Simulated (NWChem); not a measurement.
```json
[
 {"": "A", "SMILES": "[CH3][Cd][Br]", "formula": "CH3BrCd", "geometry optimised at": "PBE0/def2-SVP"},
 {"": "B", "SMILES": "O=P(O)(O)O", "formula": "H3PO4", "geometry optimised at": "PBE0/def2-SVP"},
 {"": "C", "SMILES": "[OH][Nb](=[O])([OH])[OH]", "formula": "NbH3O4", "geometry optimised at": "PBE0/def2-SVP"},
 {"": "D", "SMILES": "[Be]([CH3])[Br]", "formula": "CH3BeBr", "geometry optimised at": "PBE0/def2-SVP"}
]
```

Rank by lowest singlet excitation energy, lowest first, as NWChem gives it at CAM-B3LYP/def2-SVPD, TDA; def2 core potentials past Kr. Flexible species stand in one conformer each, which need not be the lowest.

A (5.84 eV), C (6.78 eV), D (7.19 eV), B (7.64 eV)
